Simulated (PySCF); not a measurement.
Cards and structures have been mixed up. Pair them.

Structures:
1. `COCF` (C2H5FO)
2. `C(/C(=C\C=C)N=C)=C` (C7H9N)
3. `CC(C)(C)Cl` (C4H9Cl)
4. `C=CP1(=S)CCSCC1` (C6H11PS2)
5. `CC[C@@H]1[C@H](C)[P@H+]1C` ([C6H14P]+)

Card P (geometry PBE0-D3(BJ)/def2-SVP):
- Rotational constants A, B, C: 3.101, 1.355, 0.960 GHz
- Static isotropic polarisability (B3LYP/def2-SVPD): 113.3 au
- Strongest line among the 6 lowest singlet transitions (TDDFT B3LYP/def2-SVPD): S2 at 4.48 eV (277 nm, f = 0.287)
- HOMO energy (B3LYP/def2-SVPD): -5.91 eV
- Dipole moment (B3LYP/def2-SVPD): 1.25 D
- Lowest singlet excitation (TDDFT B3LYP/def2-SVPD): 3.80 eV (326 nm, f = 0.201)
- Point group: C1

Card Q (geometry PBE0-D3(BJ)/def2-SVP):
- Rotational constants A, B, C: 4.544, 3.022, 3.021 GHz
- Static isotropic polarisability (CAM-B3LYP/def2-SVPD): 65.1 au
- Core binding energies (ΔSCF SCAN, pcX-2 on the ionised atom, pcseg-1 elsewhere, spin-free X2C, 2p3/2 from a spin–orbit splitting computed afterwards within the 2p shell): Cl2p3/2 205.3, C1s 290.9 (×3), C1s 292.3, Cl1s 2827.9 eV
- 13C chemical shifts (computed TMS as zero) by class (GIAO PBE0/pcSseg-1): 70.0 (1 C), 35.9 (3 C) ppm
- HOMO energy (CAM-B3LYP/def2-SVPD): -9.70 eV

Card R (geometry PBE0-D3(BJ)/def2-SVP):
- Rotational constants A, B, C: 18.072, 5.659, 4.843 GHz
- Static isotropic polarisability (B3LYP/def2-SVPD): 33.6 au
- Strongest line among the 10 lowest singlet transitions (TDDFT B3LYP/def2-SVPD): S4 at 8.76 eV (142 nm, f = 0.062)
- HOMO energy (B3LYP/def2-SVPD): -8.26 eV
- Vertical ionisation energy (ΔSCF B3LYP/def2-SVPD): 11.02 eV
- Dipole moment (B3LYP/def2-SVPD): 1.66 D
- Lowest singlet excitation (TDDFT B3LYP/def2-SVPD): 7.72 eV (161 nm, f = 0.019)

Card S (geometry PBE0-D3(BJ)/def2-SVP):
* Rotational constants A, B, C: 2.405, 1.692, 1.114 GHz
* Static isotropic polarisability (PBE0/def2-SVPD): 90.2 au
* Lowest triplet excitation (Tamm–Dancoff) (TDA PBE0/def2-SVPD): 5.60 eV
* Isotropic shieldings of nuclei other than C and H, by class (GIAO PBE0/pcSseg-1): 466 (1 P) ppm
* Strongest line among the 10 lowest singlet transitions (TDDFT PBE0/def2-SVPD): S1 at 7.15 eV (173 nm, f = 0.152)
* HOMO energy (PBE0/def2-SVPD): -12.71 eV

Card T (geometry PBE0-D3(BJ)/def2-SVP):
* Rotational constants A, B, C: 1.775, 0.691, 0.659 GHz
* Static isotropic polarisability (CAM-B3LYP/def2-SVPD): 132.9 au
* 13C chemical shifts (computed TMS as zero) by class (GIAO PBE0/pcSseg-1): 148.8 (1 C), 139.5 (1 C), 36.5 (2 C), 28.1 (2 C) ppm
* Lowest singlet excitation (TDDFT CAM-B3LYP/def2-SVPD): 5.02 eV (247 nm, f = 0.000)
* Vertical ionisation energy (ΔSCF CAM-B3LYP/def2-SVPD): 8.39 eV

All species are isolated and taken at one optimised geometry, non-relativistic unless stated; the electronic structure was computed with PySCF and density fitting. NMR classes are plain means over equivalent atoms (diastereotopic ones count apart unless rotation or inversion swaps them), as if these changed places fast.

**Question.** Which card belongs to which structure?

**Answer.** P = 2, Q = 3, R = 1, S = 5, T = 4. What ties each card to its structure:
- 1 (card R), C2H5FO, monoisotopic mass 64.0 u, 4 heavy atoms: an asymmetric top with C = 4.843 GHz, the highest such constant on the cards; polarisability 33.6 au for 34 electrons; dipole 1.66 D.
- 2 (card P), C7H9N, monoisotopic mass 107.1 u, 8 heavy atoms: an asymmetric top with C = 0.960 GHz; polarisability 113.3 au for 58 electrons; dipole 1.25 D.
- 3 (card Q), C4H9Cl, monoisotopic mass 92.0 u, 5 heavy atoms: 4 C in 2 classes; core lines of C and Cl; the least shielded carbon (70.0 ppm) is an sp3 C–Cl carbon; a prolate symmetric top (constants that symmetry makes equal differ by optimisation noise) with C = 3.021 GHz; polarisability 65.1 au for 50 electrons.
- 4 (card T), C6H11PS2, monoisotopic mass 178.0 u, 9 heavy atoms: 6 C in 4 classes; the least shielded carbon (148.8 ppm) is a terminal =CH2 carbon; an asymmetric top with C = 0.659 GHz, the lowest such constant on the cards; polarisability 132.9 au for 94 electrons.
- 5 (card S), [C6H14P]+, monoisotopic mass 117.1 u, 7 heavy atoms: a HOMO at -12.71 eV for the only species of charge +1; an asymmetric top with C = 1.114 GHz; polarisability 90.2 au for 64 electrons.

Cost: 14 timed runs behind this (inputs of 9 to 21 atoms) needed 9.6 s to 9.7 min of wall time each (median 48 s), on one thread of Arm Neoverse V1 or Intel Xeon Platinum 8488C (where recorded). For example: PBE0/pcSseg-1 NMR shielding (3 runs, 14 to 21 atoms), 9.6 to 51 s each; TDDFT B3LYP/def2-SVPD (2 runs, 9 to 17 atoms), 46 to 59 s each; PBE0-D3(BJ)/def2-SVP geometry optimisation (5 runs, 9 to 21 atoms), 15 s to 3.2 min each; TDDFT CAM-B3LYP/def2-SVPD (2 runs, 14 to 20 atoms), 38 s to 9.7 min each; TDDFT PBE0/def2-SVPD (21 atoms), 5.7 min. The times give a sense of scale, and aren't a controlled comparison. Some hosts were shared, so the times are rough.
